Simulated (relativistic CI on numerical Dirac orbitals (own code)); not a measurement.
Calculated levels, Rf⁵⁶⁺

Computed by Dirac-Coulomb-Breit CI, separate exchange-only KLI orbitals for each configuration, model QED (radiative potential, 1s self-energy scaled to tabulated hydrogen-like ionisation energies), unscaled Slater integrals (own radial code, finite nucleus).

CI space (outside the closed core [Ar] 3d10): 4s2 4p6 4d10 4f2, 4s2 4p6 4d9 4f3, 4s2 4p5 4d10 4f3, 4s2 4p6 4d10 4f 5s, 4s2 4p6 4d10 4f 5p, 4s 4p6 4d10 4f3, 4s2 4p6 4d10 5s2, 4s2 4p6 4d9 4f2 5s, 4s2 4p6 4d10 5s 5p, 4s2 4p6 4d10 4f 5d, 4s2 4p6 4d9 4f 5s2, 4s2 4p6 4d9 4f2 5p, 4s2 4p6 4d10 5s 5d, 4s2 4p6 4d10 5p2, 4s2 4p6 4d10 4f 5f, 4p6 4d10 4f4. Levels of other configurations are missing.

The lowest level is 4s2 4p6 4d10 4f2 3H_4, with 79 % of that term; Hund's rules for 4s2 4p6 4d10 4f2 give 3H with J = 4, in agreement.

| No. | Configuration | Term | J | E (10³ cm⁻¹) | % | Next component (%) | Landé g |
| --- | --- | --- | --- | --- | --- | --- | --- |
| 1 | 4s2 4p6 4d10 4f2 | 3H | 4 | 0.0 | 79 | 19 1G | 0.838 |
| 2 | 4s2 4p6 4d10 4f2 | 3F | 2 | 47.2 | 66 | 29 1D | 0.791 |
| 3 | 4s2 4p6 4d10 4f2 | 3P | 0 | 172.2 | 71 | 29 1S |  |
| 4 | 4s2 4p6 4d10 4f2 | 3H | 5 | 238.7 | 100 |  | 1.024 |
| 5 | 4s2 4p6 4d10 4f2 | 1G | 4 | 262.1 | 43 | 39 3F | 1.052 |
| 6 | 4s2 4p6 4d10 4f2 | 3F | 3 | 266.0 | 100 |  | 1.074 |
| 7 | 4s2 4p6 4d10 4f2 | 1I | 6 | 321.6 | 68 | 32 3H | 1.044 |
| 8 | 4s2 4p6 4d10 4f2 | 3P | 2 | 326.5 | 51 | 26 3F | 1.161 |
| 9 | 4s2 4p6 4d10 4f2 | 3P | 1 | 361.6 | 100 |  | 1.492 |
| 10 | 4s2 4p6 4d10 4f2 | 3H | 6 | 507.8 | 68 | 32 1I | 1.105 |
| 11 | 4s2 4p6 4d10 4f2 | 3F | 4 | 513.0 | 59 | 38 1G | 1.133 |
| 12 | 4s2 4p6 4d10 4f2 | 1D | 2 | 582.3 | 47 | 45 3P | 1.187 |
| 13 | 4s2 4p6 4d10 4f2 | 1S | 0 | 710.5 | 71 | 29 3P |  |
| 14 | 4d9 4f3(4I°) | 5H° | 4 | 2833.1 | 24 | 22 3G° | 0.917 |
| 15 | 4d9 4f3(4I°) | 5H° | 3 | 2842.6 | 37 | 23 3G° | 0.747 |
| 16 | 4d9 4f3(4I°) | 5G° | 2 | 2851.9 | 67 | 28 3F° | 0.455 |
| 17 | 4d9 4f3(2H°) | 3H° | 5 | 2859.9 | 22 | 21 5I° | 0.935 |
| 18 | 4d9 4f3(4I°) | 3L° | 7 | 2881.6 | 35 | 20 3K° | 0.951 |
| 19 | 4d9 4f3(4I°) | 3K° | 6 | 2882.3 | 24 | 22 3I° | 0.944 |
| 20 | 4d9 4f3(2D°) | 3D° | 2 | 2888.6 | 28 | 18 3P° | 1.146 |
| 21 | 4d9 4f3(2D°) | 3P° | 1 | 2906.9 | 26 | 23 5D° | 1.222 |
| 22 | 4d9 4f3(2D°) | 3G° | 4 | 2926.2 | 26 | 18 3F° | 1.033 |
| 23 | 4d9 4f3(2D°) | 3F° | 3 | 2944.1 | 25 | 23 3D° | 1.100 |
| 24 | 4d9 4f3(4G°) | 5D° | 0 | 2965.1 | 53 | 42 3P° |  |
| 25 | 4d9 4f3(2F°) | 3F° | 3 | 3008.8 | 22 | 21 5G° | 1.023 |
| 26 | 4d9 4f3(2F°) | 3H° | 5 | 3016.1 | 25 | 17 3I° | 1.008 |
| 27 | 4d9 4f3(2F°) | 3P° | 1 | 3025.0 | 23 | 22 5D° | 1.386 |
| 28 | 4d9 4f3(2F°) | 3D° | 2 | 3036.5 | 21 | 17 5F° | 1.089 |
| 29 | 4d9 4f3(2F°) | 3G° | 4 | 3046.1 | 21 | 20 3H° | 1.010 |
| 30 | 4d9 4f3(4I°) | 5H° | 5 | 3054.1 | 39 | 18 5G° | 1.081 |

Energies count from the lowest computed level; ° marks odd parity. Percentages are summed over parent terms; the parents shown are those of the largest component, closed shells are left out there.

The mean weight of the leading LS term, summed over parents, in these 30 levels is 48 %, and that of the leading jj configuration (from the same eigenvectors) 96 %, so jj coupling describes them better and the LS labels are nominal.

At this charge energies of transitions that change n are usually good to better than 1 %, and those within a shell (Δn = 0) to a few per cent.

LS names give the leading component of a level, which can be under half, so a name can repeat, a term be missing and a line seem to break the LS rules.

Cost: the run behind this took 1.1 s of wall time on one thread (processor not recorded).
